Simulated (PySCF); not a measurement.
Al$_{2}$Br$_{4}$Cl$_{2}$, singlet, at a GFN2-xTB geometry (such geometries of metal compounds can be far from the true shape).

Input for PySCF:
```python
from pyscf import gto, scf, dft

mol = gto.M(
    atom='''
Al    1.575955    0.005173    0.008048
Al   -1.575955   -0.005173   -0.008048
Cl   -0.005018    1.560101   -0.020192
Br    2.609330   -0.000764    2.001339
Br    2.629573    0.017962   -1.974586
Cl    0.005018   -1.560101    0.020192
Br   -2.629798    0.052145    1.973678
Br   -2.609105   -0.069343   -2.000432
''',
    basis='3-21g',
    charge=0,
    spin=0,
    verbose=4,
)

mf = dft.UKS(mol)
mf.xc = 'pbe0'
mf = mf.density_fit(auxbasis='def2-universal-jkfit')
mf.kernel()
```

Predict the dipole moment from DF-PBE0/3-21G in PySCF.

0.00 D

Give the HOMO-LUMO gap at the level DF-PBE0/3-21G.

7.31 eV

What is the computed number of basis functions (DF-PBE0/3-21G)?

140

Give the total energy at the level DF-PBE0/3-21G.

-11643.9263 Eh

What nuclear repulsion energy does DF-PBE0/3-21G give?

2387.4313 Eh

What HOMO energy does DF-PBE0/3-21G give?

-8.83 eV
